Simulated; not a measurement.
Gas-phase electronic energies from the program, PBE0-D4/def2-TZVP geometries. CCSD(T)/CBS is the MP2 limit (def2-TZVPP, def2-QZVPP) plus CCSD(T) − MP2 in def2-TZVPP, frozen cores. Functionals use def2-TZVPP. def2 core potentials past Kr. For In, Sn outer-core shells are correlated without core-valence functions, which leaves a few kJ/mol of doubt a bond. One conformer a species, not always the lowest.

`C[CH2][In]([F])[SH]` + `[OH][Sn][F]` → `[OH][In]([F])[SH]` + `C[CH2][Sn][F]`  (redistribution)

(1) Is it downhill or uphill in electronic energy at CCSD(T)/CBS, and by how much? (Estimate.)

(2) What do these levels give: ωB97X-V, HF/def2-TZVPP, MP2/def2-TZVPP, SCS-MP2/def2-TZVPP, MP2/CBS(def2), CCSD/CBS(def2)? (Best estimate.)

Largest T1 diagnostic among the species: 0.018.

Results:

(1) The calculation gave: Uphill: ΔE = +0.75 eV.

(2) Computed: ωB97X-V 0.72, HF/def2-TZVPP 0.64, MP2/def2-TZVPP 0.76, SCS-MP2/def2-TZVPP 0.74, MP2/CBS(def2) 0.80, CCSD/CBS(def2) 0.74 eV.

From PBE to PBE0 (25 % exact exchange), in def2-TZVPP and without D4, ΔE moves by −0.04 eV. In def2-TZVPP, CCSD(T) changes the Hartree–Fock value by +0.07 eV (the triples alone add +0.01 eV) and MP2 changes it by +0.12 eV.

Wall-clock times of runs on species here (4 to 11 atoms): PBE0-D4/def2-TZVPP single point (4 runs), 0.7 to 7 s each on 2 to 4 threads; PBE0-D4/def2-TZVP vibrational analysis (3 runs), 15 s to 6.2 min each on 4 threads. They ran on various AMD EPYC and Arm Neoverse processors (where recorded). Some hosts were shared with other jobs. The program was a development build.
